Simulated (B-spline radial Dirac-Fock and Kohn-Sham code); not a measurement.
**Elastic scattering of 300 keV electrons by the free tennessine atom**

Calculated with a radial B-spline solver, using relativistic (Dirac) partial waves in the static field of the Dirac-Fock atom with Furness-McCarthy exchange, without polarisation or absorption potentials.

| θ (°) | dσ/dΩ (a₀²/sr) | Sherman function |
| --- | --- | --- |
| 0 | 2280 | 0.000 |
| 1 | 149 | 0.000 |
| 2 | 22.0 | 0.000 |
| 3 | 6.20 | 0.000 |
| 5 | 1.18 | 0.000 |
| 7 | 0.379 | 0.000 |
| 10 | 0.113 | -0.001 |
| 15 | 0.0267 | -0.002 |
| 20 | 0.00920 | 0.001 |
| 25 | 0.00392 | 0.011 |
| 30 | 0.00192 | 0.032 |
| 40 | 0.000648 | 0.098 |
| 50 | 0.000324 | 0.133 |
| 60 | 0.000215 | 0.086 |
| 70 | 0.000165 | -0.026 |
| 80 | 0.000135 | -0.165 |
| 90 | 0.000113 | -0.311 |
| 100 | 9.45e-05 | -0.455 |
| 110 | 7.91e-05 | -0.588 |
| 120 | 6.62e-05 | -0.700 |
| 130 | 5.55e-05 | -0.775 |
| 140 | 4.69e-05 | -0.794 |
| 150 | 4.04e-05 | -0.732 |
| 160 | 3.58e-05 | -0.572 |
| 170 | 3.30e-05 | -0.317 |
| 180 | 3.21e-05 | 0.000 |

Task: What integrated cross sections go with this distribution?

Result: The total elastic cross section is 0.779 a₀², the first transport cross section 0.00210 a₀² and the second, weighted with (3/2) sin²θ, 0.00442 a₀². The mean deflection is ⟨1 − cos θ⟩ = 0.00270, and 0.055 % of the collisions scatter beyond 90°.
